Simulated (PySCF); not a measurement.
Input for PySCF:
```python
from pyscf import gto, scf, dft
from pyscf.prop import polarizability

mol = gto.Mole()
mol.atom = '''
    Si    0.288627   -0.578456    0.575996
    N     1.902650   -0.785352    0.058259
    Cl   -0.825191   -2.017667   -0.277357
    Br   -0.236372    1.433232   -0.170595
    H     0.021340   -0.527081    2.003174
    H     2.338666   -1.691162    0.061266
    H     2.581927   -0.048692    0.149678
'''
mol.basis = '6-31g'
mol.charge = 0
mol.spin = 0
mol.verbose = 4
mol.build()

mf = dft.RKS(mol)
mf.xc = 'b3lyp'
mf.kernel()
alpha = mf.Polarizability().polarizability()[2, 2]
print('alpha_zz =', alpha)
```

Question: What does this run give for the HOMO energy, Mulliken (on the basis functions themselves) charges in atom order, polarisability along z, dipole moment, total energy?

Answer: 
```json
{
  "HOMO energy": "-7.73 eV",
  "Mulliken (on the basis functions themselves) charges in atom order": "Si1 0.69, N2 -0.93, Cl3 -0.21, Br4 -0.15, H5 -0.07, H6 0.33, H7 0.34",
  "polarisability_along_z": "37.1 bohr³",
  "dipole_moment": "3.51 D",
  "total_energy": "-3380.0686 Eh"
}
```

Question: Roughly what does it cost on one core?

Answer: roughly 18 core-seconds.
